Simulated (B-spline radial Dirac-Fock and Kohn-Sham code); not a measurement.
# Magnetic form factor of the 4f shell of Fr³³⁺

System: francium as Fr³³⁺ in the configuration [Kr] 4d10 4f8.

Input file task.json (cfg lists n, l and occupation; rrms is the nuclear radius in fm):

```json
{"items": [{
  "Z": 87,
  "q": 33,
  "cfg": [[1, 0, 2], [2, 0, 2], [2, 1, 6], [3, 0, 2], [3, 1, 6], [3, 2, 10], [4, 0, 2], [4, 1, 6], [4, 2, 10], [4, 3, 8]],
  "A": 223,
  "rrms": 5.6951,
  "do": ["scatter"],
  "s": [0.0, 0.05, 0.1, 0.15, 0.2, 0.25, 0.3, 0.35, 0.4, 0.45, 0.5, 0.6, 0.7, 0.8, 0.9, 1.0, 1.1, 1.2, 1.4, 1.6, 1.8, 2.0, 2.5, 3.0, 3.5, 4.0, 5.0, 6.0],
  "pz": [0, 0.1, 0.2, 0.3, 0.4, 0.5, 0.6, 0.8, 1.0, 1.2, 1.4, 1.6, 1.8, 2.0, 2.5, 3.0, 4.0, 5.0, 7.0, 10.0, 15.0, 20.0, 30.0, 40.0, 60.0, 100.0],
  "hv_scatter": [1000, 2000, 5000, 10000, 20000, 30000, 50000, 200000]
}]}
```

Launch: `python xray_run.py task.json out`

Level of theory: Dirac-Fock densities; a radial atomic solver. ⟨j_K⟩ is the integral of the 4f radial density with the spherical Bessel function j_K(4πsr), s = sin θ/λ.

Hund's rules give S = 3, L = 3, J = 6 for 4f8, so g = 1.500, and the dipole approximation is F = ⟨j0⟩ + C₂⟨j2⟩ with C₂ = (2 − g)/g = 0.333.

```
s (Å⁻¹)    ⟨j0⟩    ⟨j2⟩    ⟨j4⟩    ⟨j6⟩  F (dipole)
      0  1.0000  0.0000  0.0000  0.0000      1.0000
   0.05  0.9974  0.0010  0.0000  0.0000      0.9977
    0.1  0.9896  0.0041  0.0000  0.0000      0.9910
   0.15  0.9768  0.0092  0.0000  0.0000      0.9799
    0.2  0.9591  0.0162  0.0001  0.0000      0.9645
   0.25  0.9368  0.0249  0.0003  0.0000      0.9451
    0.3  0.9102  0.0352  0.0005  0.0000      0.9220
   0.35  0.8798  0.0468  0.0009  0.0000      0.8954
    0.4  0.8459  0.0595  0.0016  0.0000      0.8657
   0.45  0.8090  0.0730  0.0024  0.0001      0.8334
    0.5  0.7696  0.0872  0.0036  0.0001      0.7987
    0.6  0.6853  0.1161  0.0069  0.0003      0.7240
    0.7  0.5970  0.1443  0.0117  0.0006      0.6451
    0.8  0.5083  0.1701  0.0181  0.0012      0.5650
    0.9  0.4225  0.1919  0.0261  0.0022      0.4864
      1  0.3420  0.2089  0.0353  0.0037      0.4117
    1.1  0.2689  0.2205  0.0455  0.0058      0.3424
    1.2  0.2041  0.2268  0.0561  0.0085      0.2797
    1.4  0.1014  0.2245  0.0772  0.0157      0.1762
    1.6  0.0322  0.2067  0.0952  0.0250      0.1012
```

Radial moments of the shell: ⟨r²⟩ = 0.1417, ⟨r⁴⟩ = 0.03287, ⟨r⁶⟩ = 0.01139 in powers of bohr.

Values without a named source are computed, but for edge energies of neutral atoms, which are taken from tables.
